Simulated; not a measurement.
Computed with frozen-core CCSD(T)/cc-pVTZ // B3LYP-D3(BJ)/def2-SVP run with an electronic-structure code. The restricted HF reference is unstable towards unrestricted orbitals.

Input:
```yaml
crystal:
  periodic: [false, false, false]
  atoms:
    - { symbol: O, position_ang: [-0.722755, 2.303237, -0.397385] }
    - { symbol: C, position_ang: [-0.297002, 1.182602, -0.193674] }
    - { symbol: C, position_ang: [1.121086, 0.881978, 0.045739] }
    - { symbol: C, position_ang: [1.531017, -0.390061, 0.266709] }
    - { symbol: N, position_ang: [0.701845, -1.520561, 0.294158] }
    - { symbol: C, position_ang: [-0.551598, -1.349482, 0.094834] }
    - { symbol: C, position_ang: [-1.21988, -0.03353, -0.168409] }
    - { symbol: H, position_ang: [1.822809, 1.718631, 0.037948] }
    - { symbol: H, position_ang: [2.589238, -0.607218, 0.444291] }
    - { symbol: H, position_ang: [-1.194614, -2.242833, 0.118284] }
    - { symbol: H, position_ang: [-2.011274, 0.138339, 0.584918] }
    - { symbol: H, position_ang: [-1.768873, -0.0811, -1.127413] }
basis:
  gaussian: { orbitals: cc-pVTZ }
correlation:
  method: ccsd_t
```

Output:

```
Functional definition: HF
1643 factors; integrals over basis functions are off by at most 1.2e-3 eV
mean field evaluation 1: about -8746.6588 eV, gradient 4.5e1 eV
mean field evaluation 2: about -8747.0880 eV, gradient 4.5e1 eV
mean field evaluation 4: about -8752.0963 eV, gradient 6.6e0 eV
mean field evaluation 8: about -8752.2572 eV, gradient 7.4e-1 eV
mean field evaluation 16: about -8752.2626 eV, gradient 1.9e-6 eV
mean field -8752.26262261 eV, -321.6397188844 hartree, gradient 1.9e-6 eV, S^2 0.000000; 0 other end points of the search recorded, 0 dependent functions left out; unrestricted orbitals would lower it
7 core orbitals not correlated
reference -8752.26262261 eV, -321.6397188844 hartree; 18, 18 occupied and 255, 255 virtual orbitals, 1643 factors
second order -32.84067231 eV of doubles, -0.00000000 eV of singles
cycle   1  -32.39220375 eV  change    4.5e-1 eV  update   1.4e-1
cycle   2  -33.29070337 eV  change   -9.0e-1 eV  update   4.8e-2
cycle   3  -33.52215607 eV  change   -2.3e-1 eV  update   2.6e-2
cycle   4  -33.50686018 eV  change    1.5e-2 eV  update   8.7e-3
cycle   5  -33.50223214 eV  change    4.6e-3 eV  update   5.5e-3
cycle   6  -33.50741148 eV  change   -5.2e-3 eV  update   2.1e-3
cycle   7  -33.50701789 eV  change    3.9e-4 eV  update   1.2e-3
cycle   8  -33.50642928 eV  change    5.9e-4 eV  update   3.2e-4
cycle   9  -33.50659300 eV  change   -1.6e-4 eV  update   1.5e-4
cycle  10  -33.50670560 eV  change   -1.1e-4 eV  update   4.5e-5
cycle  11  -33.50663049 eV  change    7.5e-5 eV  update   1.9e-5
cycle  12  -33.50665387 eV  change   -2.3e-5 eV  update   8.4e-6
perturbative correction -1.70460721 eV, -0.0626431596 hartree
Total energy: -8787.47388369 eV, -322.9337088621 hartree
```

Cost: very roughly 40 core-minutes.
